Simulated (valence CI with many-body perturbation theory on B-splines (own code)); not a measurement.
Hyperfine factors and g values of Sg³³⁺

Computed by relativistic CI+MBPT: five valence electrons over a frozen Dirac-Fock core [Xe] 4f14, a basis of 7 s, 7 p, 8 d, 6 f, 4 g, 1 h functions for each j, with the one-electron correlation potential Σ1 (screened to all orders), the two-electron term Σ2, the three-electron term Σ3, Breit, model QED; selected single and double excitations, second order for the rest (own B-spline code, finite nucleus).

The last digits are not significant, and no measured levels were compared; by estimate large intervals hold to a few tenths of a per cent, small ones and those within an open d or f shell to about a per cent. The list stops below the first excitations out of the core. Only levels of the ground parity were solved; by the run's estimate the other parity begins above the list, which can be wrong where configurations are misplaced.

A/g_I is the dipole constant over the nuclear g factor μ/I (μ in nuclear magnetons, uniformly magnetised nucleus), B/Q the quadrupole constant per barn. Both hold the static response of the core; the bare values leave it out. Large factors of s and p1/2 electrons are usually good to 5 to 10 %; those of open d and f shells near neutrality can be off by tens of per cent, and small factors of p3/2, d and f electrons come from cancelling terms and can be off by a factor of two or in sign, in half-filled shells by more. B is blank for J = 1/2, where it vanishes, and for nearly pure S terms. Energies count from the lowest level.

Levels are named by their leading jj configuration (3d3/2^4 stands for four electrons in 3d with j = 3/2), which in mixed levels can hold well under half, so a name can repeat and another be missing. Letters in brackets count levels of one name in rising energy.

| Level | E (cm⁻¹) | g | A/g_I (MHz) | A/g_I bare | B/Q (MHz/b) | B/Q bare |
| --- | --- | --- | --- | --- | --- | --- |
| (5d3/2^4 5d5/2) J=5/2 | 0 | 1.257 | 6380 | 9410 | 21200 | 18800 |
| (5d3/2^3 5d5/2^2) J=5/2 [a] | 190080 | 1.337 | 1650 | 4960 | 6550 | 5600 |
| (5d3/2^3 5d5/2^2) J=7/2 [a] | 217280 | 1.175 | 8670 | 10700 | 26700 | 24400 |
| (5d3/2^3 5d5/2^2) J=3/2 [a] | 220880 | 1.138 | 12300 | 14600 | 19800 | 18000 |
| (5d3/2^3 5d5/2^2) J=11/2 | 224240 | 1.101 | 12900 | 14600 | -4610 | -4990 |
| (5d3/2^3 5d5/2^2) J=9/2 | 234320 | 1.136 | 11000 | 12900 | 24600 | 22300 |
| (5d3/2^3 5d5/2^2) J=5/2 [b] | 242160 | 1.127 | 11600 | 13500 | -1960 | -1630 |
| (5d3/2^3 5d5/2^2) J=1/2 | 250780 | 1.740 | -15000 | -8390 |  |  |
| (5d3/2^3 5d5/2^2) J=7/2 [b] | 251890 | 1.064 | 14800 | 16300 | -29600 | -27100 |
| (5d3/2^3 5d5/2^2) J=3/2 [b] | 292760 | 0.805 | 26500 | 26100 | -27500 | -25200 |
| (5d3/2^2 5d5/2^3) J=5/2 [a] | 404820 | 1.338 | 48.7 | 2960 | 1000 | 924 |
| (5d3/2^2 5d5/2^3) J=7/2 [a] | 425980 | 1.215 | 6870 | 9200 | -515 | -473 |
| (5d3/2^2 5d5/2^3) J=11/2 | 430580 | 1.098 | 12600 | 14200 | 199 | 203 |
| (5d3/2^2 5d5/2^3) J=9/2 [a] | 433420 | 1.148 | 10200 | 12100 | -1850 | -1700 |
| (5d3/2^2 5d5/2^3) J=1/2 [a] | 440840 | 0.437 | 46100 | 43700 |  |  |
| (5d3/2^2 5d5/2^3) J=13/2 | 445360 | 1.074 | 13900 | 15400 | -41.5 | -10.2 |
| (5d3/2^2 5d5/2^3) J=3/2 [a] | 446890 | 1.166 | 9660 | 11800 | -7.96 | -82.9 |
| (5d3/2^2 5d5/2^3) J=5/2 [b] | 448470 | 1.020 | 16400 | 17500 | -2060 | -1790 |
| (5d3/2^2 5d5/2^3) J=9/2 [b] | 463900 | 1.110 | 12100 | 13800 | 563 | 529 |
| (5d3/2^2 5d5/2^3) J=7/2 [b] | 467820 | 0.989 | 18100 | 19000 | -719 | -614 |
| (5d3/2^2 5d5/2^3) J=5/2 [c] | 470380 | 1.057 | 14700 | 16000 | 1560 | 1340 |
| (5d3/2^2 5d5/2^3) J=3/2 [b] | 471070 | 0.869 | 23800 | 23900 | 1770 | 1690 |
| (5d3/2^2 5d5/2^3) J=1/2 [b] | 484890 | 1.750 | -18500 | -12400 |  |  |
| (5d3/2^2 5d5/2^3) J=7/2 [c] | 487930 | 1.035 | 16000 | 17200 | 390 | 324 |
| (5d3/2^2 5d5/2^3) J=9/2 [c] | 507150 | 1.106 | 12300 | 13900 | 4990 | 4700 |
| (5d3/2^2 5d5/2^3) J=3/2 [c] | 537050 | 1.186 | 8500 | 10700 | -4140 | -3840 |
| (5d3/2^2 5d5/2^3) J=5/2 [d] | 548470 | 1.184 | 8540 | 10700 | 3790 | 3590 |
| (5d3/2 5d5/2^4) J=5/2 [a] | 646380 | 1.258 | 3550 | 5830 | -7910 | -6910 |
| (5d3/2 5d5/2^4) J=7/2 [a] | 668520 | 1.188 | 8300 | 10500 | -28600 | -26200 |
| (5d3/2 5d5/2^4) J=3/2 [a] | 673600 | 1.022 | 14900 | 15500 | -20400 | -18600 |
| (5d3/2 5d5/2^4) J=11/2 | 675760 | 1.078 | 13400 | 14800 | 4370 | 4800 |
| (5d3/2 5d5/2^4) J=9/2 | 688350 | 1.121 | 11400 | 13000 | -28100 | -25600 |
| (5d3/2 5d5/2^4) J=5/2 [b] | 698090 | 1.114 | 11700 | 13300 | 4170 | 3750 |
| (5d3/2 5d5/2^4) J=7/2 [b] | 705090 | 1.025 | 15900 | 16800 | 32400 | 29700 |
| (5d3/2 5d5/2^4) J=1/2 | 717210 | 1.397 | -7910 | -6020 |  |  |
| (5d3/2 5d5/2^4) J=3/2 [b] | 756420 | 0.856 | 25500 | 25700 | 30600 | 28100 |
| (5d5/2^5) J=5/2 | 906920 | 1.165 | 8430 | 10200 | -26600 | -23900 |

The run behind this needed 5.3 min on one thread of Arm Neoverse V1. The host was shared with other jobs, which can slow a run.
